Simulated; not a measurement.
## Li⁺ ··· OCS

The pair of Li⁺ (SMILES [Li+], atom 1) and OCS (SMILES O=C=S, atoms 2–4), both closed shells, in one local arrangement (a lower one may exist), relaxed at PBE0-D4/def2-TZVP:

Li1  (0.490, -0.272, -2.260)
O2  (0.111, -0.061, -0.501)
C3  (-0.139, 0.077, 0.642)
S4  (-0.463, 0.256, 2.120)
(Å)

Computed with an electronic-structure code (basis: def2-TZVPPD, with def2-QZVPPD for the basis limit); correlated methods freeze the cores. The outer core shell of Li, Na, Mg and K is correlated. B3LYP uses VWN-RPA correlation. Extrapolation: Hartree–Fock as exp(−7.88 √X), correlation as X^−2.97. Interaction energies count from these two fragments, frozen as in the pair, with the counterpoise correction; negative means bound.

Task: What is the interaction energy by CCSD(T) at an estimated basis limit (MP2 extrapolated from triple and quadruple zeta, plus CCSD(T) − MP2 in triple zeta)? (Judge from chemistry; the value comes from the calculation.)

Result: Computed: -25.74 kcal/mol. Hartree–Fock alone gives -27.76 kcal/mol at the basis limit. It counts from the two fragments frozen as in the pair.

The same quantity by other methods in triple zeta, and each one's difference from that estimate:
```
   method  E_int (kcal/mol)  difference
   PBE-D4            -26.19       -0.45
revPBE-D4            -25.37        0.37
  BLYP-D4            -27.52       -1.78
r2SCAN-D4            -24.62        1.12
   B97M-V            -25.39        0.35
  PBE0-D4            -26.72       -0.99
 B3LYP-D4            -28.07       -2.33
 HSE06-D4            -26.70       -0.96
  wB97X-V            -25.85       -0.11
  wB97M-V            -26.51       -0.77
   B2PLYP            -26.56       -0.82
       HF            -27.20       -1.47
      MP2            -24.15        1.59
     CCSD            -25.45        0.29
  CCSD(T)            -24.94        0.80
```
Differences are method less estimate.

Task: Which atoms make the shortest contact between the fragments?

Result: Li1 and O2, 1.81 Å apart.

Energy to bend the free fragments (PBE0-D4 minima) into their shapes in the pair, CCSD(T)/def2-TZVPPD: OCS 1.18 kcal/mol. This must be added to the interaction energy to get the binding energy from relaxed fragments.

Basis-set superposition shift (counterpoise-corrected less uncorrected): CCSD(T) 0.39; MP2 0.35; HF 0.02; PBE0-D4 0.05; wB97M-V 0.06 kcal/mol.

T1 diagnostic: at most 0.021.

For scale, one of the runs: CCSD(T)/def2-TZVPPD, 150 basis functions, launched by `dft run in.yaml --threads 2 --pin off --events-out ev --progress --plain --max-ram 5222MiB`. Hardware: 2 CPU threads of an Arm Neoverse V2, shared host. Wall time 5.5 s; peak host memory 0.73 GiB.
